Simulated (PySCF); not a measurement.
In(H2O)Et3, C6H17InO.
SMILES: `C[CH2][In](<-[OH2])([CH2]C)[CH2]C`

Computed, not measured: PySCF 2.14.0, density-fitted response routines, TDDFT B3LYP/def2-SVPD, vertical, gas phase, core orbitals frozen in the response, def2 core potentials past Kr. One conformer (not necessarily the lowest) at the PBE0-D3(BJ)/def2-SVP geometry, without solvent, vibrations or thermal averaging. Spin–orbit coupling is left out.

Each state is given a Gaussian of 0.4 eV full width at half maximum, with ε(max) = 2.175×10⁸ f / Δν̃ (Δν̃ the width in cm⁻¹). The width is an assumption, not a result. The curve ends short of the highest state used, and states not computed would add to its high-energy end.

```csv
λ (nm),ε (L mol⁻¹ cm⁻¹)
216.7,1963
220.9,1094
225.2,511
229.4,519
233.7,1317
237.9,2930
242.1,4852
246.4,6066
250.6,5822
254.9,4393
259.1,2704
263.4,1365
267.6,619
271.8,305
276.1,242
280.3,294
284.6,372
288.8,420
293.0,416
297.3,364
301.5,284
305.8,198
310.0,126
314.3,72
318.5,39
322.7,19
327.0,9
331.2,4
335.5,2
339.7,1
```

Problem. Where are the band maxima, and which computed states make them?

Solution. 291 nm (4.27 eV), ε about 420, made up of S1 (38%) and S2 (62%); 248 nm (5.00 eV), ε about 6100, made up of S3 (52%) and S4 (48%) (ε in L mol⁻¹ cm⁻¹; maxima over ε = 5, shares over 10%). At its high-energy end, 5.72 eV, the curve is still rising (ε about 2000, from S5, S6, S7 and S8). The states used: S1 4.25 eV (f 0.0024); S2 4.27 eV (f 0.0039); S3 4.99 eV (f 0.048); S4 5.02 eV (f 0.044); S5 5.74 eV (f 0.0050); S6 5.78 eV (f 0.010); S7 5.87 eV (f 0.015); S8 5.95 eV (f 0.011); S9 6.27 eV (f 0.0010); S10 6.32 eV (f 0.0078).

Problem. On this curve, what absorbance would a 10⁻⁴ mol/L sample give at 280 nm over a 1 cm path?

Solution. 280 nm is 4.428 eV, where ε is about 290 L mol⁻¹ cm⁻¹, so A = ε c l ≈ 0.029 (Beer–Lambert, with the gas-phase spectrum and the assumed width).

Problem. What would ε be at 5.00 eV, the highest of these maxima, with half the width (0.2 eV)?

Solution. About 12200 L mol⁻¹ cm⁻¹ against 6150, a factor of about 1.98; a lone state at its own centre would give exactly 2.

Problem. Coming from long wavelengths, where does ε first pass 100 L mol⁻¹ cm⁻¹?

Solution. At about 312 nm (3.98 eV), 0.27 eV below S1.

Time: 2.5 min of wall time (with the writing of density and orbital grids); peak memory 1.5 GiB. Hardware: Arm Neoverse V2, one thread, no GPU, on a shared host.
